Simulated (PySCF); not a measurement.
CuF2 (SMILES [F][Cu][F]), doublet (typed; the unrestricted solution is spin-contaminated), at a GFN2-xTB geometry (such geometries of metal compounds can be far from the true shape).

PySCF was given this input:
```python
from pyscf import gto, scf, dft

mol = gto.Mole()
mol.atom = '''
    Cu    0.00000000    0.00000000    0.00000000
    F     0.00000000    0.00000000    1.70113779
    F    -0.00000000   -0.00000000   -1.70113779
'''
mol.basis = 'sto-3g'
mol.spin = 1
mol.verbose = 4
mol.max_memory = 1800
mol.build()

mf = dft.UKS(mol)
mf.xc = 'pbe0'
mf = mf.density_fit(auxbasis='def2-universal-jkfit')
mf.kernel()
```

**Question.** What is the computed dipole moment (DF-PBE0/STO-3G (PySCF))?

**Answer.** 0.00 D

**Question.** What is the computed HOMO energy (DF-PBE0/STO-3G)?

**Answer.** -2.42 eV

**Question.** Predict the Mulliken (on the basis functions themselves) charges in atom order from DF-PBE0/STO-3G.

**Answer.** Cu1 0.27, F2 -0.14, F3 -0.14

**Question.** Give the number of basis functions at the level DF-PBE0/STO-3G.

**Answer.** 28

**Question.** Estimate the total energy that DF-PBE0/STO-3G returns for this input.

**Answer.** -1818.0788 Eh

**Question.** What nuclear repulsion energy does DF-PBE0/STO-3G give?

**Answer.** 174.9783 Eh

These values belong to the state on which the SCF converged, which isn't shown to be the lowest.
